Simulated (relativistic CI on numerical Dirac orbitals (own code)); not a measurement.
## Magnetism of Cm⁵⁺, 5f5, in a crystal field

Calculated by Dirac-Coulomb-Breit CI, KLI orbitals optimised for each configuration, model QED (radiative potential, 1s self-energy scaled to tabulated hydrogen-like ionisation energies), one configuration in a parametric crystal field, unscaled Slater integrals (own radial code). With so little scaling, terms lie 10 to 35 % too far apart, which can change the order of excited levels.

Field parameters in Wybourne normalisation. The field is a parameter set, without covalency.

S is read from ⟨S²⟩ = S(S + 1).

Powder χT (cm³ K mol⁻¹) by Van Vleck's formula, with temperature-independent terms:

```
                                                                                                                   Field     2 K     5 K    10 K    20 K    50 K   100 K  200 K  300 K
C2v, B20 = -3540, B22 = 1660, B40 = -3930, B42 = -1880, B44 = 3120, B60 = 2330, B62 = -440, B64 = -520, B66 = -2730 cm⁻¹  0.0632  0.0641  0.0654  0.0682  0.0765  0.0903  0.118  0.145
                                      D3d, B20 = 230, B40 = -4580, B43 = -2730, B60 = -2080, B63 = 1880, B66 = -860 cm⁻¹  0.0579  0.0628  0.0709   0.087   0.128   0.162  0.189  0.208
```

Problem. For D3d, B20 = 230, B40 = -4580, B43 = -2730, B60 = -2080, B63 = 1880, B66 = -860 cm⁻¹: what effective moment follows at 300 K?

Solution. μ_eff = √(8χT) = 1.29 μB. The LS value g√(J(J + 1)) of the free ion's ⁶H°5/2 level is 0.85 μB. The level holds only 72 % of that term, so intermediate coupling accounts for much of any difference.
